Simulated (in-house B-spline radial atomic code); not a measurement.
RPA and G0W0 for Fr IX (Fr8+), [Xe] 4f14 5d10 6s1, highest spin, as one setting changes: the share of exact exchange in the PBE hybrid start. A dash marks a level of low quasi-particle weight. Computed with an all-electron radial atomic-structure program (B-spline basis): all electrons, scalar-relativistic (spin-free one-electron X2C), finite nucleus, each spin shell either full or empty, empty states to l = 9 with an (l + 1/2)⁻⁴ tail; G0W0 by contour deformation at full frequency.

Without the two-electron picture change, the correlation of inner shells comes somewhat too large for so heavy an element.

```tsv
share of exact exchange in the PBE hybrid start	mean-field level (eV)	G0W0 level (eV)	RPA correlation (Eh)
0	-116.87	6s up -123.56	-7.288
0.1	-117.37	6s up -123.51	-7.2452
0.2	-117.86	6s up -123.45	-7.2033
0.3	-118.36	6s up -123.40	-7.1622
0.4	?	?	?
0.5	-119.34	6s up -123.30	-7.0823
0.6	-119.83	6s up -123.25	-7.0435
0.7	-120.32	6s up -123.20	-7.0054
0.8	-120.81	6s up -123.15	-6.968
0.9	?	?	?
1	-121.77	6s up -123.05	-6.895
```

(1) What belongs in the row for 0.4?

(2) What belongs in the row for 0.9?

## Answers

(1) mean-field level (eV): -118.85; G0W0 level (eV): 6s up -123.35; RPA correlation (Eh): -7.1219.

(2) mean-field level (eV): -121.29; G0W0 level (eV): 6s up -123.10; RPA correlation (Eh): -6.9312.

Time and hardware: 9 timed runs behind this took 21 to 22 s of wall time each (median 21 s), on one thread of Arm Neoverse N1. The hosts were shared with other jobs, which can slow a run.
